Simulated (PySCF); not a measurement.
**33S chemical shifts**

- GFN2-xTB geometry
- shielding tensors at PBE0/pcSseg-1 (GIAO)
- code: PySCF
- rapidly exchanging positions averaged, no relativistic terms, a single conformation, gas phase

Shieldings were converted by a linear fit to measured shifts: 33S: δ = 158.28 − 0.937σ (rms 33.3 ppm, 20 shifts vs sulfate, solution or neat liquid). A few per cent of atoms miss by over 2 rms, more outside the fitted compound classes.

Q: Give the 33S shifts of `C=CCS(=O)(=O)CC=C`.

A: 
```
         compound     environment  δ (ppm)
C=CCS(=O)(=O)CC=C  sulfone sulfur      -26
```

Q: Order these by 33S shift, lowest first.
A. C=C(C)C(=C)S(C)(=O)=O
B. CS/C([SiH3])=C/[SiH2]P
C. C[SiH2]CC#C[Si@@H](O)SC
D. C[Si](C)(C)OC([SiH3])=C=S
E. P[Si@H]1CCC[SiH2]S1

A: E (-569 ppm, sulfur bonded to 2 Si, in a 6-membered ring), C (-468 ppm, sulfur bonded to C, Si), B (-219 ppm, sulfide sulfur), A (-38 ppm, sulfone sulfur), D (276 ppm, thione sulfur).

Timing: 6 timed runs behind this (PBE0/pcSseg-1 NMR shielding; inputs of 18 to 21 atoms) needed 30 s to 2.5 min of wall time each (median 54 s), on one thread of various AMD EPYC, Arm Neoverse and Intel Xeon processors (where recorded). Some hosts were shared, so the times are rough.
